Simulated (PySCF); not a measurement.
BH₃Se, SMILES [SeH]B. Atoms are numbered in the order given.

```xyz
5

B      0.0252    -1.5601     0.0000
H     -1.0277    -2.1163     0.0000
H      1.0663    -2.1345     0.0000
Se    -0.0461     0.3371     0.0000
H      1.4021     0.5890     0.0000
```
Charge 0, spin multiplicity 1.

The structure is a stationary point at PBE0-D3(BJ)/def2-TZVP.

Level of theory: CAM-B3LYP/def2-TZVPD run with PySCF.

Atomic charges (e):

```json
[
 {"atom": "B1", "meta-Löwdin": "-0.19", "IAO": "-0.20"},
 {"atom": "H2", "meta-Löwdin": "0.03", "IAO": "0.03"},
 {"atom": "H3", "meta-Löwdin": "0.03", "IAO": "0.02"},
 {"atom": "Se4", "meta-Löwdin": "0.08", "IAO": "0.10"},
 {"atom": "H5", "meta-Löwdin": "0.06", "IAO": "0.05"}
]
```
